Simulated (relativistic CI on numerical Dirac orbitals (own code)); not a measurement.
## Level scheme of Cm45+

Calculated at this level of theory: Dirac-Coulomb-Breit CI, orbitals from a KLI potential per configuration, a model potential for QED, unscaled Slater integrals (own radial code, finite nucleus).

Configurations in the expansion (outside the closed core [Ar] 3d10 4p6 4d10): 4s2.4f5, 4s2.4f4.5s, 4s2.4f4.5p, 4s2.4f3.5s2, 4s.4f6, 4s2.4f3.5s.5p, 4s2.4f3.5p2, 4s2.4f4.6s. Levels of other configurations are missing.

The lowest level is 4s2.4f5 4G°_5/2, with 36 % of that term; Hund's rules for 4s2.4f5 give 6H° with J = 5/2, of which the calculation keeps J, while another term leads.

| No. | Configuration | Term | J | E (eV) | % | Next component (%) | Landé g |
| --- | --- | --- | --- | --- | --- | --- | --- |
| 1 | 4s2.4f5 | 4G° | 5/2 | 0.0000 | 36 | 21 6H° | 0.712 |
| 2 | 4s2.4f5 | 6H° | 7/2 | 13.2672 | 46 | 35 4G° | 0.954 |
| 3 | 4s2.4f5 | 6H° | 5/2 | 14.9086 | 32 | 15 4D° | 0.912 |
| 4 | 4s2.4f5 | 4F° | 3/2 | 15.7789 | 37 | 35 6F° | 0.842 |
| 5 | 4s2.4f5 | 6F° | 1/2 | 17.5533 | 44 | 34 4D° | -0.148 |
| 6 | 4s2.4f5 | 2L° | 15/2 | 18.6715 | 27 | 22 2K° | 0.992 |
| 7 | 4s2.4f5 | 6H° | 9/2 | 18.8675 | 34 | 17 4I° | 1.009 |
| 8 | 4s2.4f5 | 4I° | 11/2 | 20.6283 | 22 | 17 4K° | 1.011 |
| 9 | 4s2.4f5 | 4I° | 13/2 | 21.3409 | 21 | 20 4L° | 1.003 |
| 10 | 4s2.4f5 | 6F° | 7/2 | 22.2115 | 26 | 17 4F° | 1.116 |
| 11 | 4s2.4f5 | 4G° | 9/2 | 25.0973 | 17 | 17 2G° | 1.123 |
| 12 | 4s2.4f5 | 4P° | 5/2 | 27.5398 | 21 | 17 6F° | 1.311 |
| 13 | 4s2.4f5 | 4G° | 11/2 | 28.3512 | 28 | 20 2H° | 1.155 |
| 14 | 4s2.4f5 | 4P° | 3/2 | 30.5797 | 28 | 21 6P° | 1.578 |
| 15 | 4s2.4f5 | 4I° | 9/2 | 31.1992 | 26 | 25 6H° | 1.003 |
| 16 | 4s2.4f5 | 6F° | 5/2 | 31.7647 | 29 | 24 6H° | 0.903 |
| 17 | 4s2.4f5 | 4M° | 15/2 | 32.4550 | 34 | 31 4I° | 1.066 |
| 18 | 4s2.4f5 | 4F° | 3/2 | 32.9708 | 50 | 32 6F° | 0.740 |
| 19 | 4s2.4f5 | 6H° | 11/2 | 32.9747 | 38 | 31 4K° | 1.030 |
| 20 | 4s2.4f5 | 6H° | 13/2 | 33.6447 | 35 | 34 4L° | 1.048 |
| 21 | 4s2.4f5 | 2P° | 1/2 | 33.9840 | 55 | 38 6F° | 0.245 |
| 22 | 4s2.4f5 | 2G° | 7/2 | 34.3682 | 27 | 22 4H° | 0.995 |
| 23 | 4s2.4f5 | 4M° | 17/2 | 34.5413 | 55 | 18 4L° | 1.014 |
| 24 | 4s2.4f5 | 4G° | 7/2 | 36.2610 | 39 | 12 6H° | 1.001 |
| 25 | 4s2.4f5 | 6F° | 9/2 | 37.4462 | 28 | 25 4I° | 1.053 |
| 26 | 4s2.4f5 | 2D° | 5/2 | 37.4690 | 21 | 16 2F° | 1.095 |
| 27 | 4s2.4f5 | 4L° | 15/2 | 37.7286 | 50 | 22 4K° | 1.000 |
| 28 | 4s2.4f5 | 2N° | 19/2 | 37.8863 | 34 | 33 4M° | 1.031 |
| 29 | 4s2.4f5 | 4H° | 9/2 | 38.0763 | 30 | 25 4G° | 1.043 |
| 30 | 4s2.4f5 | 2N° | 21/2 | 38.1848 | 46 | 30 2O° | 1.036 |
| 31 | 4s2.4f5 | 2M° | 17/2 | 38.9286 | 50 | 28 2L° | 1.000 |
| 32 | 4s2.4f5 | 4H° | 11/2 | 39.0146 | 24 | 23 4I° | 1.051 |
| 33 | 4s2.4f5 | 4P° | 3/2 | 39.0469 | 36 | 14 6P° | 1.479 |
| 34 | 4s2.4f5 | 4K° | 13/2 | 39.2832 | 49 | 26 2K° | 0.986 |
| 35 | 4s2.4f5 | 4D° | 7/2 | 39.5204 | 29 | 27 6P° | 1.345 |
| 36 | 4s2.4f5 | 2K° | 13/2 | 39.7861 | 31 | 30 4I° | 1.037 |
| 37 | 4s2.4f5 | 4G° | 5/2 | 40.9328 | 37 | 33 4F° | 0.855 |
| 38 | 4s2.4f5 | 4F° | 9/2 | 41.1615 | 24 | 20 2G° | 1.067 |
| 39 | 4s2.4f5 | 6F° | 11/2 | 41.3072 | 26 | 26 2I° | 1.077 |
| 40 | 4s2.4f5 | 2K° | 15/2 | 42.6907 | 38 | 24 4I° | 1.076 |
| 41 | 4s2.4f5 | 4G° | 5/2 | 43.3632 | 37 | 27 6P° | 1.132 |
| 42 | 4s2.4f5 | 4D° | 7/2 | 43.6020 | 22 | 16 4G° | 1.102 |
| 43 | 4s2.4f5 | 2H° | 11/2 | 44.0876 | 42 | 20 4I° | 1.012 |
| 44 | 4s2.4f5 | 2D° | 3/2 | 44.7074 | 25 | 18 4F° | 1.288 |
| 45 | 4s2.4f5 | 4H° | 7/2 | 44.7775 | 23 | 21 2G° | 0.990 |

Energies count from the lowest computed level; ° marks odd parity.

The mean weight of the leading LS term, summed over parents, in these 45 levels is 34 %, and that of the leading jj configuration (from the same eigenvectors) 86 %, so jj coupling describes them better and the LS labels are nominal.

At this charge energies of transitions that change n are usually good to better than 1 %, and those within a shell (Δn = 0) to a few per cent.

LS names give the leading component of a level, which can be under half, so a name can repeat, a term be missing and a line seem to break the LS rules.

Cost: the run behind this took 1.2 s (wall time) on one thread (processor not recorded).
